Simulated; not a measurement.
The numbers below are computed, except where a source is named.
Problem. Code: a radial shooting solver on a logarithmic mesh with Libxc functionals. Model: non-relativistic Kohn-Sham, exchange-only LDA, spin-polarised, spherical densities, point nucleus; open shells are filled with parallel spins first (spin-orbit coupling, left out, can overturn this in heavy ions). Response by self-consistent Sternheimer equations with the Hartree and adiabatic exchange-only LDA kernel. For heavy and open-shell atoms this level of theory can miss by tens of per cent. Estimate the static dipole polarisabilities of N+ ([He] 2s2 2p2) and F2+ ([He] 2s2 2p3) and the C6 coefficients of the three pairs.

Solution. alpha = 4.091 and 1.284 bohr^3; C6 = 8.960 (N+-N+), 3.670 (N+-F2+), 1.644 (F2+-F2+) hartree bohr^6.

Cost: of two timed runs behind this, the shorter needed 0.37 s of wall time and the longer 0.43 s, on one thread (processor not recorded).
